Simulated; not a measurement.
The same ligand exchange along the group O, S, Se.

Isolated molecules relaxed with PBE0-D4/def2-TZVP; ΔE leaves out vibrations. CCSD(T)/CBS adds triple-zeta CCSD(T) − MP2 to the extrapolated MP2 energy (def2 sets, frozen cores). This one scheme is used for every species. Functionals use def2-TZVPP. For Se outer-core shells are correlated without core-valence functions, which leaves a few kJ/mol of doubt a bond. Scalar relativity is left out up to krypton. Each species was taken in one conformer, which may not be the lowest.

```tsv
reaction	CCSD(T)/CBS(def2) (eV)
`C[O][Al]([F])[F]` + H–F → `[F][Al]([F])[F]` + CH₃OH	?
`C[S][Al]([F])[F]` + H–F → `[F][Al]([F])[F]` + CH₃SH	-0.70
`C[Se][Al]([F])[F]` + H–F → `[F][Al]([F])[F]` + `C[SeH]`	-0.60
```

Task: Fill in the missing values. (Best estimate.)

Result: the program gave: `C[O][Al]([F])[F]` + H–F → `[F][Al]([F])[F]` + CH₃OH: -0.46 eV.

Largest T1 diagnostic: 0.013, for `[F][Al]([F])[F]`.

Wall-clock times of runs on species here: PBE0-D4/def2-TZVP vibrational analysis (7 runs), 1.2 s to 4.4 min each. They ran on 2 to 4 threads of Arm Neoverse V1 or Intel Xeon 6975P-C (where recorded). Some shared hosts; development build.
